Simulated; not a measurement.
Reaction (redistribution): `BNCC=C` + `OB[SiH3]` → `BBO` + `C=CCN[SiH3]`

Gas-phase electronic energies from the program, PBE0-D4/def2-TZVP geometries. CBS: MP2 limit from def2 TZ/QZ plus the TZ coupled-cluster correction, frozen cores. Functionals use def2-TZVPP. One conformer a species, not always the lowest.

CCSD(T)/CBS gives +113.8 kJ/mol.

Question: Another level gave +118.3 kJ/mol. Which?
A. CCSD/def2-TZVPP
B. r2SCAN/def2-TZVPP
C. HF/def2-TZVPP
D. BLYP/def2-TZVPP

Answer: B. r2SCAN 118.3, CCSD/def2-TZVPP 112.7, BLYP 122.3, HF/def2-TZVPP 95.7 kJ/mol.

Question: What do rigid-rotor, harmonic-oscillator terms from PBE0-D4/def2-TZVP frequencies (298.15 K, 1 bar) make of the CCSD(T)/CBS value? (Estimate.)

Answer: Computed: ΔZPE = -6.8 kJ/mol, ΔH = +108.2 kJ/mol, ΔS = 6 J/(mol·K), ΔG = +106.5 kJ/mol.

Largest T1 diagnostic among the species: 0.014.

Leaving LDA and LC-ωPBE aside and taking each functional with its dispersion term where it has one, the values, not all of them listed here, spread over 19.4 kJ/mol, from BHLYP-D4 to PBE-D4. LDA lies +8.8 kJ/mol from PBE without D4. From BLYP to BHLYP (50 % exact exchange), in def2-TZVPP and without D4, ΔE moves by −12.7 kJ/mol. At CCSD(T), def2-SVP lies +24.6 kJ/mol from the extrapolated value and def2-TZVPP +3.1 kJ/mol.

CCSD(T)/CBS has its own doubt, a few kJ/mol and more with outer-core shells, so smaller differences from it don't rank the levels.

Wall-clock times of runs on species here (7 to 14 atoms): PBE-D4/def2-TZVPP single point (4 runs), 1.2 to 3.4 s each; PBE0-D4/def2-TZVPP single point (4 runs), 1.2 to 4.2 s each; PBE0-D4/def2-TZVP relaxation (4 runs), 8.5 to 67 s each; PBE0-D4/def2-TZVP vibrational analysis (4 runs), 35 s to 4.2 min each. They ran on 2 to 4 threads of Arm Neoverse V1 or Arm Neoverse V2 (where recorded). Some hosts were shared, and the program was a development build.
